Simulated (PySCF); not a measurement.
Numbering as in the mapped SMILES `[CH3:1][S:2](=[O:3])(=[O:4])[c:5]1[cH:6][cH:7][cH:8][cH:9][cH:10]1`. Hydrogens are named by the atom that carries them.

Geometry: PBE0-D3(BJ)/def2-SVP; GIAO absolute shieldings from PySCF, gas phase, non-relativistic, averaged over equivalent atoms.

At KT2/pcSseg-1 (217 basis functions, 54 s wall time on 1 thread of an x86-64 server CPU, shared host):
| atoms | σ (ppm) |
| --- | --- |
| C5 | 44.1 |
| C8 | 56.2 |
| C7/C9 | 59.3 |
| C6/C10 | 61.1 |
| C1 | 134.2 |
| S2 | 233.4 |
| O3/O4 | 113.6 |
| H(C6)/H(C10) | 23.42 |
| H(C8) | 23.84 |
| H(C7)/H(C9) | 23.85 |
| H(C1) | 28.58 |

Estimate the result of repeating the calculation with PBE0/pcSseg-1.

Answers


```json
{"atoms": "C5", "σ at PBE0/pcSseg-1": "36.1", "change": "-8.0"}
{"atoms": "C8", "σ at PBE0/pcSseg-1": "45.7", "change": "-10.5"}
{"atoms": "C7/C9", "σ at PBE0/pcSseg-1": "50.0", "change": "-9.3"}
{"atoms": "C6/C10", "σ at PBE0/pcSseg-1": "50.7", "change": "-10.4"}
{"atoms": "C1", "σ at PBE0/pcSseg-1": "135.2", "change": "+1.0"}
{"atoms": "S2", "σ at PBE0/pcSseg-1": "205.0", "change": "-28.4"}
{"atoms": "O3/O4", "σ at PBE0/pcSseg-1": "127.4", "change": "+13.8"}
{"atoms": "H(C6)/H(C10)", "σ at PBE0/pcSseg-1": "23.16", "change": "-0.26"}
{"atoms": "H(C8)", "σ at PBE0/pcSseg-1": "23.57", "change": "-0.27"}
{"atoms": "H(C7)/H(C9)", "σ at PBE0/pcSseg-1": "23.62", "change": "-0.23"}
{"atoms": "H(C1)", "σ at PBE0/pcSseg-1": "28.67", "change": "+0.09"}
```

The largest change is at S2 (sulfone sulfur). Cost: 217 basis functions, 37 s wall time on 1 thread of an x86-64 server CPU, shared host. The order of the carbon signals is the same at both levels.
